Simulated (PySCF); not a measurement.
C4H6OSi, SMILES O=C1CC=C[SiH2]1. Heavy atoms are numbered as in [O:1]=[C:2]1[CH2:3][CH:4]=[CH:5][SiH2:6]1. Hydrogens are named by the atom that carries them.

Coordinates come from a r2SCAN-D4/def2-SVP optimisation. The structure was generated by enumeration, and PubChem lists no compound with its InChIKey, so it may never have been made. Other conformers were not sampled.

All values below come from r2SCAN/def2-TZVP (PySCF).

Atomic charges (e), one atom of each kind:

```tsv
atom	meta-Löwdin	IAO
O1	?	-0.38
C2	0.19	0.16
C3 (CH2)	-0.27	-0.33
C4 (CH)	?	-0.11
C5 (CH)	?	-0.46
Si6 (SiH2)	0.53	0.68
H on C3	?	0.18
H on C4	?	0.15
H on C5	0.13	0.16
H on Si6	-0.08	-0.11
```

Complete the blanks. (Estimate from the structure and the level; the computed values follow.)


- O1, meta-Löwdin: -0.37
- C4 (CH), meta-Löwdin: -0.08
- C5 (CH), meta-Löwdin: -0.38
- H on C3, meta-Löwdin: 0.14
- H on C4, meta-Löwdin: 0.12

Give the Mayer and Wiberg (Löwdin basis) orders of the bonds. (Estimate from the structure and the level; the computed values follow.)


```
bond    Mayer  Wiberg
------  -----  ------
O1–C2    2.05    2.73
C2–C3    0.83    1.17
C3–C4    0.96    1.23
C4–C5    1.85    2.02
C2–Si6   0.98    0.97
C5–Si6   0.98    1.13
```
